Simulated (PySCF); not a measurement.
Choosing a molecule for a target property.

All species are isolated and taken at one optimised geometry, non-relativistic unless stated; the electronic structure was computed with PySCF and density fitting.

The conformers computed, where there is a choice (atom-mapped SMILES and torsion angles):
- `[CH2:1]=[C:2]([CH3:3])[c:4]1[cH:5][cH:6][c:7]([CH:8]=[O:9])[cH:10][cH:11]1`: C1–C2–C4–C5 -145°, C6–C7–C8–O9 1°
- `[O:1]=[P@@:2]([OH:3])([c:4]1[cH:5][cH:6][cH:7][o:8]1)[C:9]([F:10])([F:11])[F:12]`: O1–P2–C4–C5 6°, O1–P2–C9–F10 177°, H–O3–P2–O1 -2°
- `[CH3:1][CH2:2][Si:3]([F:4])([O:5][CH3:6])[O:7][CH3:8]`: C1–C2–Si3–F4 177°, C2–Si3–O5–C6 62°, C2–Si3–O7–C8 178°
- `[CH3:1][O:2][C@@H:3]([F:4])[C@@H:5]([CH3:6])[O:7][SiH3:8]`: C1–O2–C3–F4 59°, O2–C3–C5–C6 180°, C3–C5–O7–Si8 34°
- `[CH3:1][O:2][SiH:3]([O:4][CH3:5])[C@H:6]([CH3:7])[F:8]`: C1–O2–Si3–O4 -173°, O2–Si3–O4–C5 -55°, O2–Si3–C6–C7 -178°
- `[CH2:1]=[CH:2][CH2:3][Si@@H:4]([Cl:5])/[N:6]=[CH:7]\[CH2:8][SiH3:9]`: C1–C2–C3–Si4 108°, C2–C3–Si4–Cl5 56°, C3–Si4–N6–C7 137°, N6–C7–C8–Si9 92°

The conformers of `N=[P@]12CCC[C@H]1CCC2` aren't listed.

(1) Wanted: HOMO energy below -8 eV (PBE0/pcSseg-1) and HOMO–LUMO gap above 6.8 eV (PBE0/pcSseg-1), at GFN2-xTB geometries. Which candidate meets both?
A. `CO[C@@H](F)[C@@H](C)O[SiH3]`
B. `C1=CC=C2C=CC=C2C=C1`
C. `CC[Si](F)(OC)OC`
D. `C(F)(F)(F)[P@](O)(c1ccco1)=O`
E. `C=C(C)c1ccc(C=O)cc1`
F. `N=[P@]12CCC[C@H]1CCC2`

(2) Wanted: smallest rotational constant below 0.46 GHz (GFN2-xTB) and dipole moment above 2 D (PBE0/pcSseg-1), at GFN2-xTB geometries. Which candidate meets both?
A. `CO[C@@H](F)[C@@H](C)O[SiH3]`
B. `C=CC[Si@@H](Cl)/N=C\C[SiH3]`
C. `CO[SiH](OC)[C@H](C)F`
D. `C=C(C)C1=CC=C(C=O)C=C1`

Answers

(1) C. Computed values:
```csv
species,HOMO energy,HOMO–LUMO gap
CC[Si](F)(OC)OC,-8.26 eV,9.37 eV
CO[C@@H](F)[C@@H](C)O[SiH3],-7.90 eV,8.87 eV
C(F)(F)(F)[P@](O)(c1ccco1)=O,-7.64 eV,6.47 eV
C=C(C)c1ccc(C=O)cc1,-7.05 eV,5.03 eV
N=[P@]12CCC[C@H]1CCC2,-5.97 eV,7.05 eV
C1=CC=C2C=CC=C2C=C1,-5.75 eV,3.65 eV
```

(2) B. Computed values:
```csv
species,smallest rotational constant,dipole moment
C=CC[Si@@H](Cl)/N=C\C[SiH3],0.406 GHz,3.37 D
C=C(C)C1=CC=C(C=O)C=C1,0.508 GHz,3.72 D
CO[SiH](OC)[C@H](C)F,0.845 GHz,1.44 D
CO[C@@H](F)[C@@H](C)O[SiH3],1.047 GHz,3.06 D
```

Timing: 8 timed runs behind this (PBE0/pcSseg-1 NMR shielding; inputs of 16 to 23 atoms) took 35 s to 2.6 min of wall time each (median 50 s), on one thread of Arm Neoverse V1 or Intel Xeon at 2.5 GHz (where recorded). Some hosts were shared with other jobs.
